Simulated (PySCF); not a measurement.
Work out the structure from these simulated measurements.

Elements present: C, Ga, H and N. Monoisotopic mass: 155.0225 u.

* 1H NMR: chemical shifts (computed TMS as zero) by class: 4.32 (2 H), 2.12 (3 H), 1.33 (2 H), 1.01 (3 H), 0.18 (2 H) ppm [GIAO PBE0/pcSseg-1]
* Rotational structure: rotational constants A, B, C: 1.696, 0.990, 0.653 GHz [PBE0-D3(BJ)/def2-SVP]
* UV, first state: lowest singlet excitation: 5.94 eV (209 nm, f = 0.003) [TDDFT CAM-B3LYP/def2-SVPD]
* Polarisability: 102.3 au [CAM-B3LYP/def2-SVPD]
* Couplings: largest of the computed one-bond spin–spin couplings (means over like bonds): 13C–1H +144.5 (×3), 13C–1H +130.5 (×3), 13C–1H +129.0 (×2), 13C–1H +127.1 (×2), 13C–13C +70.4, 13C–13C +35.9, 13C–13C +34.9, 15N–13C -33.7 Hz [B3LYP/pcJ-1 (pcSseg-1 on Ga), spin–dipole term left out for some pairs]
* Dipole: 7.41 D [CAM-B3LYP/def2-SVPD]
* 13C NMR: chemical shifts (computed TMS as zero) by class: 125.0 (1 C), 25.0 (1 C), 22.4 (1 C), 16.0 (1 C), 1.4 (1 C) ppm [GIAO PBE0/pcSseg-1]
* Triplet: lowest triplet excitation (Tamm–Dancoff): 5.68 eV [TDA CAM-B3LYP/def2-SVPD]

Electronic properties: PySCF, gas phase, density fitting. Levels stand in brackets. One conformer (not necessarily the lowest) at the PBE0-D3(BJ)/def2-SVP geometry, without solvent, vibrations or thermal averaging. Relativistic effects, spin–orbit coupling among them, are left out although an element past zinc is present. NMR classes are plain means over equivalent atoms (diastereotopic ones count apart unless rotation or inversion swaps them), as if these changed places fast.

**Question.** Which formula fits the mass and the elements?

**Answer.** C5H12GaN (calculated 155.0225). No other formula that holds each of these elements comes within 0.0003 u with a fitting electron parity and a possible valence count.

**Question.** What is the compound? Reason from the data.

**Answer.** Numbering: `[CH3:1][C:2]#[N+:3][GaH2-:4][CH2:5][CH2:6][CH3:7]`. 5 carbons fall into 5 classes; from least to most shielded: triply bonded carbon [C2] (125.0 ppm), chain CH2 carbon [C6] (25.0 ppm), methyl carbon [C7] (22.4 ppm), chain CH2 carbon [C5] (16.0 ppm), methyl carbon [C1] (1.4 ppm). Hydrogen classes from least to most shielded: 2 H on a gallium bonded to C, N and 2 H, Ga4 (4.32 ppm), 3 H on a methyl carbon, C1 (2.12 ppm), 2 H on a chain CH2 carbon, C6 (1.33 ppm), 3 H on a methyl carbon, C7 (1.01 ppm), 2 H on a chain CH2 carbon, C5 (0.18 ppm). The couplings run between: +144.5 Hz, methyl carbon [C1] and its hydrogen (with 2 like pairs); +130.5 Hz, methyl carbon [C7] and its hydrogen (with 2 like pairs); +129.0 Hz, chain CH2 carbon [C6] and its hydrogen (with 1 like pair); +127.1 Hz, chain CH2 carbon [C5] and its hydrogen (with 1 like pair); +70.4 Hz, methyl carbon [C1] and triply bonded carbon [C2]; +35.9 Hz, chain CH2 carbon [C6] and methyl carbon [C7]; +34.9 Hz, chain CH2 carbon [C5] and chain CH2 carbon [C6]; -33.7 Hz, nitrogen bonded to C and Ga [N3] and triply bonded carbon [C2]. The optimised geometry has point group C1 and is an asymmetric top. Structure: `CC#[N+][GaH2-][CH2]CC`. Computed isomers that give other values at the same levels: `C[NH][Ga]1[CH2]CC[CH2]1` (rotational constant A: 4.587 GHz; this holds for the one conformer computed); `CC#[N+][GaH2-][CH](C)C` (13C chemical shifts (computed TMS as zero) by class: 125.5 (1 C), 23.3 (2 C), 14.9 (1 C), 1.4 (1 C) ppm); `CC#[N]->[Ga]([CH3])([CH3])[CH3]` (rotational constant A: 2.538 GHz; this holds for the one conformer computed). The assignments are read from this structure; whether some other isomer fits the data as well wasn't checked. NMR values of atoms bound to Ga lack the spin–orbit term that these neighbours bring.

Conformer computed: `[CH3:1][C:2]#[N+:3][GaH2-:4][CH2:5][CH2:6][CH3:7]`: N3–Ga4–C5–C6 -61°, Ga4–C5–C6–C7 180°.

Cost: 7 timed runs behind this (inputs of 19 atoms) took 38 s to 6.3 min of wall time each (median 2 min), on one thread of Arm Neoverse N1 or Arm Neoverse V2. Among them: PBE0/pcSseg-1 NMR shielding (2 runs), 38 to 65 s each; PBE0-D3(BJ)/def2-SVP geometry optimisation (3 runs), 1.9 to 4 min each; TDDFT CAM-B3LYP/def2-SVPD, 6.3 min. This isn't a like-for-like benchmark. The hosts were shared, so the times are rough.
